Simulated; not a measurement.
C₂H₃BClNO₂ (`C=NC(=O)OBCl`). The species carries charge 0 and has multiplicity 1.

Z-matrix (Å, degrees):
```
C
N 1 1.258
H 1 1.088 2 118.8
H 1 1.094 2 123.3 3 179.9
C 2 1.385 1 121.1 3 -176.6
O 5 1.366 2 110.1 1 -109.9
O 5 1.190 2 126.2 1 71.8
B 6 1.356 5 126.6 2 -120.3
Cl 8 1.745 6 122.2 5 10.5
H 8 1.188 6 117.6 5 -171.6
```

(1) What are the harmonic wavenumbers in cm⁻¹ at PBE0-D4/def2-TZVP (finite differences of forces, unscaled)? (Estimate.)

(2) Is this a minimum?

(3) Give the ideal-gas thermochemistry at 298.15 K and 1 bar (rigid rotor, harmonic oscillator; point group C1, symmetry number 1).

(4) Rotational constants (cm⁻¹)?

Results:

(1) The program gave: 22, 64, 127, 183, 259, 421, 457, 611, 721, 816, 836, 855, 898, 1105, 1107, 1216, 1231, 1317, 1511, 1779, 1867, 2696, 3066, 3180.

(2) Yes, all 24 modes are real.

(3) Zero-point energy 157.6 kJ/mol; H(298) − E = 179.6 kJ/mol; entropy 374.4 J/(mol·K), of which translation 168.5, rotation 117.8, vibration 88.1; G(298) − E = 68.0 kJ/mol. Modes under 100 cm⁻¹ are hindered rotations or soft bends, so the harmonic entropy is rough.

(4) 0.186, 0.03977, 0.03786.

Wall-clock times of runs on this molecule (10 atoms): PBE0-D4/def2-TZVP relaxation, 54 s; PBE0-D4/def2-TZVP vibrational analysis, 2.3 min. They ran on 4 threads of virtual AMD Turin. The hosts were shared, and the program was a development build.
